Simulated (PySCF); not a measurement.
## Dipole moment and polarisability of `[GeH3][SiH2][SiH2]C1CCC1`

Species: C4H14GeSi2.
Geometry (PBE0-D3(BJ)/def2-SVP, Å), atoms numbered from 1 in this order:
```xyz
21
C4H14GeSi2 angstrom
Ge     3.5324    1.3342    0.8659
Si     2.9240   -0.8756    0.2070
Si     0.7485   -0.9379   -0.6678
C     -0.4676   -0.1380    0.5358
C     -0.4123    1.4143    0.5503
C     -1.6717    1.4396   -0.3361
C     -1.9262   -0.0379    0.0147
H      3.3283    2.3240   -0.2981
H      5.0090    1.4006    1.3015
H      2.6604    1.8016    2.0475
H      3.0059   -1.7589    1.4155
H      3.9216   -1.3714   -0.7939
H      0.7325   -0.1887   -1.9670
H      0.3582   -2.3572   -0.9493
H     -0.3505   -0.6239    1.5188
H     -0.5967    1.8192    1.5573
H      0.4896    1.9067    0.1513
H     -1.4224    1.5736   -1.3994
H     -2.4576    2.1635   -0.0751
H     -2.2305   -0.7088   -0.8047
H     -2.6548   -0.1531    0.8323
```

Level: B3LYP/def2-SVPD (PySCF), static field, nuclei fixed, core orbitals frozen in the response. The polarisability tensor in these axes (au):

```
x   161.50   3.00   9.45
y     3.00 140.47   9.27
z     9.45   9.27 119.88
```

Q: What are the eigenvalues, a third of the trace, and Δα (Δα² = ½Σ(αi − αj)² over the three pairs)?

A: Principal values 114.99, 142.25 and 164.60 au; mean 140.62 au = 20.84 Å³ = 23.18 × 10⁻⁴⁰ C²·m²/J; Δα = 43.03 au (31 % of the mean).

Q: What is the dipole moment, and where does it point?

A: (-1.01, 0.15, 0.34) D, 1.07 D in size, pointing from the negative to the positive side. Measured along this direction, the outermost atoms are H12 and H9 at the negative end and H21 at the positive end.

Q: Molar refractivity from α?

A: Lorentz–Lorenz: R = (4π/3)N_A α = 2.5225 cm³/(mol·Å³) × 20.84 Å³ = 52.6 cm³/mol, in the limit of long wavelengths.

Q: What would n − 1 = 2πNα be for an ideal gas of these molecules at 298.15 K and 1 atm, electronic part alone?

A: N = p/kT = 2.4615 × 10¹⁹ cm⁻³, so n − 1 = 2π × N × 20.84 × 10⁻²⁴ cm³ = 3223 × 10⁻⁶ at long wavelengths, for an ideal gas.

Q: Traceless (Buckingham) quadrupole moment about the centre of nuclear charge: eigenvalues?

A: -3.16, -0.04, 3.20 D·Å. The values depend on the origin, since the dipole doesn't vanish. The electronic extent ⟨r²⟩ about the same centre is 2345 bohr², a root-mean-square distance of 2.59 Å for the 98 electrons.

Geometry: PBE0-D3(BJ)/def2-SVP, one conformer, isolated molecule. The calculation is non-relativistic, for germanium too.

Time and hardware: the TDDFT B3LYP/def2-SVPD run behind this (21 atoms in its input) took 14 min of wall time on one thread of Arm Neoverse N1, with a peak memory of 1.2 GiB. The host was shared with other jobs.
